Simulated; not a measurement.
Consider the substitution at a C–O bond: `CO[SiH2][S][GeH3]` + `[CH3][Mg][OH]` → `C[O][Mg][CH3]` + `O[SiH2][S][GeH3]`.

Computed with an electronic-structure code on PBE0-D4/def2-TZVP structures; ΔE is electronic, products minus reactants. CCSD(T)/CBS is the MP2 limit (def2-TZVPP, def2-QZVPP) plus CCSD(T) − MP2 in def2-TZVPP, frozen cores. Functionals use def2-TZVPP. B3LYP here is the variant with VWN-RPA as its local correlation; programs differ in this. For Ge, Mg outer-core shells are correlated without core-valence functions, which leaves a few kJ/mol of doubt a bond. Scalar relativity is left out up to krypton. Each species was taken in one conformer, which may not be the lowest.

| level | ΔE (kcal/mol) | difference from CCSD(T)/CBS |
| --- | --- | --- |
| PBE0-D4 | 0.2 | -0.4 |
| B2PLYP | 0.1 | -0.5 |
| PBE | -0.8 | -1.4 |
| r2SCAN | 0.0 | -0.6 |
| PBE0 | -0.5 | -1.1 |
| B3LYP | -0.5 | -1.1 |
| CCSD(T)/def2-TZVPP | 0.7 | 0.1 |
| MP2/def2-QZVPP | 0.9 | 0.3 |
| SCS-MP2/def2-QZVPP | 0.7 | 0.1 |
| HF/CBS(def2) | -0.3 | -0.9 |
| CCSD(T)/CBS | 0.6 | 0 |

Largest T1 diagnostic among the species: 0.012.

In def2-TZVPP, CCSD(T) changes the Hartree–Fock value by +0.9 kcal/mol (the triples alone add +0.1 kcal/mol) and MP2 changes it by +1.2 kcal/mol. The D4 term adds +1.3 kcal/mol with B3LYP and +0.8 kcal/mol with PBE0; it sums over pairs of atoms, weighted by their polarisabilities, and B3LYP, whose exchange is more repulsive, gets the larger term.

CCSD(T)/CBS has its own doubt, a few kJ/mol and more with outer-core shells, so smaller differences from it don't rank the levels.

Wall times of runs on species here (7 to 13 atoms): PBE0-D4/def2-TZVPP single point (4 runs), 0.7 to 3.2 s each on 2 to 4 threads, plus one NVIDIA H100 GPU for one of the runs; PBE0-D4/def2-TZVP vibrational analysis (2 runs), 21 s to 2.4 min each on 2 to 4 threads. They ran on various AMD EPYC and Arm Neoverse processors (where recorded). Some hosts and some GPUs were shared, so the times are rough. The program was a development build.
